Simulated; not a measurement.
Values are calculated unless marked as measured or tabulated.
Pu II, configuration [Rn] 5f6 7s1 (the NIST ground configuration). Level of theory: scalar-relativistic Kohn-Sham, PBE, spin-unpolarised, spherical densities, finite nucleus; Fermi nuclear charge, rms radius 5.8948 fm (a radial shooting solver on a logarithmic mesh with Libxc functionals).

Normalised radial functions P(r) = r R(r), r in bohr:

r,6p
0.001622,0.0049
0.002621,0.0105
0.004235,0.0219
0.00679,0.0436
0.01097,0.0815
0.01773,0.1327
0.02843,0.1630
0.04595,0.0910
0.07425,-0.1221
0.119,-0.2075
0.1924,0.1506
0.3109,0.2351
0.4984,-0.3857
0.8055,-0.1145
1.302,0.7960
2.087,0.7053
3.373,0.1951
5.451,0.0151
8.738,0.0002

6p: eigenvalue -28.604 eV, 4 radial nodes at r = 0.0578, 0.164, 0.377, 0.851 bohr, <r> = 1.77 bohr, 90 % of the charge inside 2.57 bohr.

Cost: the run behind this took 0.17 s (wall time) on one thread of Arm Neoverse V2. The host was shared with other jobs, which can slow a run.
